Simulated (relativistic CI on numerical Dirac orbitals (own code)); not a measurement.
Radial parameters of Pa XXXV

These numbers are calculated, not measured: Dirac-Coulomb-Breit CI, KLI orbitals optimised for each configuration, model QED, unscaled Slater integrals (own radial code, finite nucleus).

Slater integrals F^k, G^k are unscaled and averaged over j, outside the closed core [Ar] 3d10; ζ comes from projecting the Hamiltonian with its Breit term on Σ l·s of the shell.

- 4s²4p⁶4d¹⁰4f¹¹: F^2(4f,4f) = 312510, F^4(4f,4f) = 203360, F^6(4f,4f) = 148590, ζ(4f) = 25761 cm⁻¹; <r>(4f) = 0.3342, <r^2>(4f) = 0.1284 (bohr units).
- 4s²4p⁶4d¹⁰4f¹⁰5s: F^2(4f,4f) = 315060, F^4(4f,4f) = 205120, F^6(4f,4f) = 149920, ζ(4f) = 26226, G^3(4f,5s) = 44152 cm⁻¹; <r>(4f) = 0.332, <r^2>(4f) = 0.1266, <r>(5s) = 0.5971, <r^2>(5s) = 0.3976 (bohr units).
- 4s²4p⁶4d⁹4f¹²: ζ(4d) = 138790, F^2(4f,4f) = 312070, F^4(4f,4f) = 203050, F^6(4f,4f) = 148360, F^2(4d,4f) = 286710, F^4(4d,4f) = 186360, G^1(4d,4f) = 304830, G^3(4d,4f) = 206280, G^5(4d,4f) = 150350, ζ(4f) = 25583 cm⁻¹; <r>(4d) = 0.3487, <r^2>(4d) = 0.1394, <r>(4f) = 0.3346, <r^2>(4f) = 0.1287 (bohr units).

Averages of the first 10 configurations, taken without configuration mixing, which lowers the lowest level and can move excited configurations by several eV; other configurations of the list can lie among them:

```csv
Configuration,Parity,States,Average energy above the lowest level (eV)
4s²4p⁶4d¹⁰4f¹¹,odd,364,23.2
4s²4p⁶4d¹⁰4f¹⁰5s,even,2002,226.7
4s²4p⁶4d⁹4f¹²,even,910,380.9
4s²4p⁶4d¹⁰4f⁹5s²,odd,2002,443.3
4s²4p⁶4d⁸4f¹³,odd,630,741.6
4s²4p⁶4d¹⁰4f¹⁰5p,odd,6006,346.5
4s²4p⁵4d¹⁰4f¹²,odd,546,742.0
4s²4p⁶4d¹⁰4f¹⁰5d,even,10010,488.5
4s4p⁶4d¹⁰4f¹²,even,182,1056.1
4s²4p⁴4d¹⁰4f¹³,odd,210,1461.6
```

Cost: the calculation behind this took 1.4 s of wall time on one thread (processor not recorded).
